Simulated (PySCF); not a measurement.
B(F)2(Cl)(HOMe) (CH4BClF2O), SMILES OC.FB(F)Cl (of its parts, which are bonded in the computed structure), neutral, multiplicity 1. Atoms are numbered in the order given.

```xyz
10

B      0.3401     0.0781     0.4825
F     -0.0881     1.2977     0.8946
F      1.6112    -0.2321     0.8260
Cl    -0.8950    -1.2542     0.6317
C     -0.5496     0.8931    -1.9229
O      0.5233     0.2743    -1.1854
H     -0.7023     1.9280    -1.5871
H     -1.4399     0.2927    -1.7042
H     -0.3156     0.8475    -2.9946
H      1.3747     0.7188    -1.3311
```
Charge 0, spin multiplicity 1.

Geometry: B3LYP-D3(BJ)/def2-SVP.

The numbers are results of PySCF with TDDFT-LC-ωPBE/def2-SVPD, not measurements.

Vertical excitations. Gas-phase values at a fixed geometry.

| state | energy (eV) | λ (nm) | f | main pairs |
|---|---|---|---|---|
| S1 | 8.87 | 140 | 0.042 | HOMO→LUMO 55 %, HOMO→LUMO+2 24 % |
| S2 | 9.05 | 137 | 0.070 | HOMO−1→LUMO 48 %, HOMO−1→LUMO+2 24 %, HOMO−3→LUMO 8 % |
| S3 | 9.14 | 136 | 0.030 | HOMO−3→LUMO 52 %, HOMO−2→LUMO 11 % |
| S4 | 9.68 | 128 | 0.012 | HOMO→LUMO+2 31 %, HOMO→LUMO 28 %, HOMO→LUMO+1 21 % |
| S5 | 9.84 | 126 | 0.018 | HOMO−1→LUMO 29 %, HOMO−1→LUMO+2 29 %, HOMO−1→LUMO+1 25 %, HOMO−1→LUMO+4 6 % |
| S6 | 9.93 | 125 | 0.009 | HOMO→LUMO+4 20 %, HOMO→LUMO+1 19 %, HOMO→LUMO+5 16 %, HOMO→LUMO+8 9 % |
| S7 | 10.11 | 123 | 0.017 | HOMO−1→LUMO+1 19 %, HOMO−1→LUMO+4 18 %, HOMO−1→LUMO+5 17 %, HOMO−1→LUMO+8 10 % |
| S8 | 10.26 | 121 | 0.057 | HOMO−2→LUMO 40 %, HOMO→LUMO+4 9 %, HOMO→LUMO+1 8 %, HOMO−3→LUMO 7 % |
| S9 | 10.32 | 120 | 0.046 | HOMO−2→LUMO 17 %, HOMO→LUMO+6 15 %, HOMO→LUMO+2 14 %, HOMO→LUMO+1 12 % |
| S10 | 10.41 | 119 | 0.010 | HOMO→LUMO+3 21 %, HOMO→LUMO+6 15 %, HOMO−1→LUMO+4 12 %, HOMO−1→LUMO+2 8 % |
| T1 | 8.58 | 145 | 0 | HOMO→LUMO 31 %, HOMO−3→LUMO 25 %, HOMO→LUMO+2 14 % |
| T2 | 8.70 | 142 | 0 | HOMO−3→LUMO 33 %, HOMO→LUMO+2 18 %, HOMO→LUMO 12 %, HOMO−2→LUMO 6 % |
| T3 | 8.78 | 141 | 0 | HOMO−1→LUMO 41 %, HOMO−1→LUMO+2 30 %, HOMO−1→LUMO+4 7 % |
| T4 | 9.41 | 132 | 0 | HOMO→LUMO+14 17 %, HOMO→LUMO+4 17 %, HOMO→LUMO+8 15 %, HOMO→LUMO 12 % |
Triplets are in the Tamm–Dancoff approximation, which puts them higher than full response would, so one can lie above its singlet here.
